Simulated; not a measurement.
All-electron atom: Si4+ in [Ne]. All-electron calculation, scalar-relativistic Kohn-Sham, LDA (Slater exchange, Perdew-Wang correlation), spin-polarised, spherical densities, finite nucleus; Fermi nuclear charge, rms radius 3.1224 fm. Program: a radial shooting solver on a logarithmic mesh with Libxc functionals.

Local quantities along the radius. ELF = 1/(1 + alpha^2) is the electron localisation function; alpha = (tau - tau_W)/tau_unif compares the Pauli kinetic energy density with that of the uniform gas (summed over spins); s = |grad rho|/(2 (3 pi^2)^(1/3) rho^(4/3)) is the reduced gradient. tau is taken from the large components.

r (bohr),ELF,alpha,s
0.006531,1.000,0.009719,0.4178
0.007247,1.000,0.009961,0.4185
0.007978,1.000,0.01022,0.4195
0.008852,1.000,0.01054,0.4211
0.009744,1.000,0.01089,0.4231
0.01081,1.000,0.01132,0.4258
0.0119,1.000,0.01179,0.4288
0.01321,1.000,0.01238,0.4327
0.01454,1.000,0.01301,0.4369
0.01613,1.000,0.01382,0.4423
0.01775,1.000,0.01469,0.4479
0.0197,1.000,0.01582,0.4550
0.02169,1.000,0.01707,0.4624
0.02406,1.000,0.01870,0.4716
0.02649,1.000,0.02052,0.4813
0.02939,0.999,0.02295,0.4931
0.03261,0.999,0.02598,0.5067
0.0359,0.999,0.02950,0.5208
0.03983,0.999,0.03434,0.5383
0.04384,0.998,0.04010,0.5566
0.04865,0.998,0.04828,0.5790
0.05355,0.997,0.05832,0.6025
0.05942,0.995,0.07307,0.6313
0.06541,0.992,0.09183,0.6612
0.07258,0.986,0.1204,0.6973
0.07989,0.976,0.1582,0.7340
0.08864,0.955,0.2176,0.7767
0.09758,0.918,0.2983,0.8173
0.1083,0.846,0.4272,0.8590
0.1192,0.735,0.6002,0.8897
0.1322,0.573,0.8624,0.9049
0.1456,0.421,1.174,0.8904
0.1615,0.296,1.544,0.8314
0.1778,0.231,1.822,0.7342
0.1973,0.212,1.929,0.5980
0.2172,0.236,1.801,0.4725
0.241,0.308,1.498,0.3687
0.2674,0.426,1.160,0.3133
0.2943,0.553,0.8989,0.3019
0.3266,0.675,0.6937,0.3207
0.3595,0.757,0.5665,0.3571
0.3989,0.814,0.4777,0.4100
0.4391,0.846,0.4272,0.4684
0.4872,0.864,0.3966,0.5420
0.5363,0.871,0.3856,0.6213
0.595,0.868,0.3900,0.7235
0.655,0.856,0.4094,0.8383
0.7268,0.832,0.4499,0.9937
0.8,0.793,0.5108,1.177
0.8877,0.727,0.6133,1.437
0.9771,0.634,0.7591,1.757
1.084,0.497,1.007,2.232
1.193,0.346,1.374,2.847
1.324,0.193,2.043,3.806
1.458,0.093,3.123,5.115
1.617,0.034,5.296,7.281
1.78,0.012,9.235,10.43
1.976,0.003,18.28,16.03

On this mesh the ELF has minima near r = 0.20 bohr, which separate the shells, and maxima near 0.54 (0.87).

Self-consistent cycle (total energy in hartree, residual of the potential): 1: -282.561383, 7e+00; 2: -284.076595, 4e+00; 3: -285.018710, 2e-01; 4: -285.025973, 2e-01; 5: -285.030189, 2e-02; 6: -285.030242, 9e-04; 7: -285.030242, 2e-04; 8: -285.030242, 3e-07; 9: -285.030242, 9e-07; 10: -285.030242, 4e-07; 11: -285.030242, 2e-07; 12: -285.030242, 2e-08; 13: -285.030242, 1e-09.

Time and hardware: the run behind this took 0.06 s on one thread of Arm Neoverse V2. The host was shared with other jobs, which can slow a run.
